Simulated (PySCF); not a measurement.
The aim was a calculation of HIn, singlet, at a GFN2-xTB geometry (such geometries of metal compounds can be far from the true shape) (core potentials on In) with R2SCAN/def2-SV(P) in PySCF.

PySCF was given this input:
```python
from pyscf import gto, scf, dft

mol = gto.M(
    atom='''
In   -0.00000000   -0.00000000   -0.03940380
H     0.00000000    0.00000000    1.93078643
''',
    basis='def2-sv(p)',
    ecp={'In': 'def2-sv(p)'},
    verbose=3,
)

mf = dft.RKS(mol)
mf.xc = 'rs2can'
mf.kernel()
```

What the program printed (banner, timings and long lists left out):

```
Traceback (most recent call last):
  File "input.py", line 15, in <module>
  File "<string>", line 2, in kernel
  File "site-packages/pyscf/scf/hf.py", line 2089, in scf
  File "site-packages/pyscf/dft/rks.py", line 556, in dump_flags
  File "site-packages/pyscf/dft/rks.py", line 371, in dump_flags
  File "site-packages/pyscf/dft/rks.py", line 403, in do_nlc
  File "site-packages/pyscf/dft/libxc.py", line 364, in is_nlc
  File "site-packages/pyscf/dft/libxc.py", line 1435, in _get_xc
  File "site-packages/pyscf/dft/libxc.py", line 1426, in _get_system_xc
  File "site-packages/pyscf/dft/libxc.py", line 1279, in __init__
  File "site-packages/pyscf/dft/libxc.py", line 686, in parse_xc
  File "site-packages/pyscf/dft/libxc.py", line 637, in parse_token
KeyError: "LibXCFunctional: name 'RS2CAN' not found."
```

Task: Find the mistake and give the fix.

Result: The functional is misspelt as rs2can. The run stops with an error: `KeyError: "LibXCFunctional: name 'RS2CAN' not found."`. Mend: type r2scan.
```diff
 mf = dft.RKS(mol)
-mf.xc = 'rs2can'
+mf.xc = 'r2scan'
 mf.kernel()
```
The mended run converges to -190.77086 Eh.
